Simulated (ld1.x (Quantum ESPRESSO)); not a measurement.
**Re: TM pseudisation with LDA (PZ), scalar-relativistic reference atom.**

The input file (ld1.x (Quantum ESPRESSO) 7.5):

```
&input
   title='Re', zed=75., rel=1, dft='PZ', iswitch=3,
   config='[Xe] 4f14 5d6 6s1 6p0',
   nld=4, rlderiv=2.85, eminld=-8.0, emaxld=5.0, deld=0.04
 /
 &inputp
   pseudotype=2, tm=.true., lloc=0,
   nlcc=.false.,
   file_pseudopw='Re.UPF', file_wfcaegen='ae.wfc', file_wfcncgen='nc.wfc', file_beta='beta', file_chi='chi'
 /
4
5P  2  1   6.00   0.00  1.95  1.95  0.0
5D  3  2   6.00   0.00  2.60  2.60  0.0
4F  4  3  14.00   0.00  0.80  0.80  0.0
5S  1  0   2.00   0.00  1.85  1.85  0.0
 &test
   configts(1)='4f14 5s2 5p6 5d6 6s1 6p0'
 /
```

Command:

```bash
ld1.x < Re.in > Re.out
```

The program printed (shortened: banner, matrices, multipoles, cross overlaps and the repeated all-electron block are left out):

```
[... start of the log left out ...]
     s(6P/6P) =  1.000000  <r> =   4.8900  <r2> =   28.2822  r(max) =   3.7906

     ------------------------ End of All-electron run ------------------------

     --------------------- Generating NC pseudopotential ---------------------

      Generating local pot.: lloc=0, matching radius rcloc =   1.8500

      Wfc   5P  rcut= 1.930  Using Troullier-Martins method

      Wfc   5D  rcut= 2.605  Using Troullier-Martins method

      Wfc   4F  rcut= 0.805  Using Troullier-Martins method

       Warning: n=2, l=0 expected 1 nodes, found 2
       Setting wfc to zero for this iteration
       (This warning will only be printed once per wavefunction)

     ------------------- End of pseudopotential generation -------------------

     Computing logarithmic derivative in   2.86132

       Warning: n=4, l=3 expected 0 nodes, found 1
       Setting wfc to zero for this iteration
       (This warning will only be printed once per wavefunction)

       Warning: n=2, l=1 expected 0 nodes, found 1
       Setting wfc to zero for this iteration
       (This warning will only be printed once per wavefunction)

 %%%%%%%%%%%%%%%%%%%%%%%%%%%%%%%%%%%%%%%%%%%%%%%%%%%%%%%%%%%%%%%%%%%%%%%%%%%%%%
     Error in routine run_pseudo (1):
     Errors in PS-KS equation
 %%%%%%%%%%%%%%%%%%%%%%%%%%%%%%%%%%%%%%%%%%%%%%%%%%%%%%%%%%%%%%%%%%%%%%%%%%%%%%

     stopping ...
```

The run stopped because the pseudo-atom solver did not find the valence states with the expected number of nodes, which is the usual sign of a ghost state.

The run took about 0.83 s on one core of a shared server CPU.
